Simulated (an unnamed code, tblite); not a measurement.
Species of one formula, C11H12OOs⁺ (doublet), each relaxed with r2SCAN-D4/def2-SVP in the unnamed code.

In the def2 sets Os takes a core potential; there is no spin–orbit coupling. The xTB rows come from tblite. Correlated methods freeze 12 core orbitals; core or outer-core shells of Os are correlated, in sets that lack core-valence functions. Single mean-field runs in def2-TZVP are fitted with def2-universal-jkfit.

Other spin states weren't relaxed.

A: [OsCp(C5H4CH2OH)]+ (C11H12OOs⁺)

B: [OsCp(C5H4OMe)]+ (C11H12OOs⁺)

Task: Estimate which lies lowest at each level, and how far above it the others are (kcal/mol).

Result: 
| level | A | B |
| --- | --- | --- |
| GFN1-xTB | 3.2 | 0.0 |
| GFN2-xTB | 0.4 | 0.0 |
| HF/def2-TZVP | 0.0 | 2.6 |
| PBE-D4/def2-SVP | 0.0 | 0.7 |
| PBE-D4/def2-TZVP | 0.0 | 1.1 |
| r2SCAN-D4/def2-TZVP | 0.0 | 1.7 |
| PBE0-D4/def2-SVP | 0.0 | 3.4 |
| PBE0-D4/def2-TZVP | 0.0 | 3.2 |
| CAM-B3LYP-D4/def2-TZVP | 0.0 | 3.0 |
| RPA@PBE/def2-TZVP | 0.0 | 3.3 |
| MP2/def2-TZVP | 0.0 | 6.0 |
Point groups (tolerance 0.1 Å): A not assigned, B not assigned.

The unnamed code was a development build.
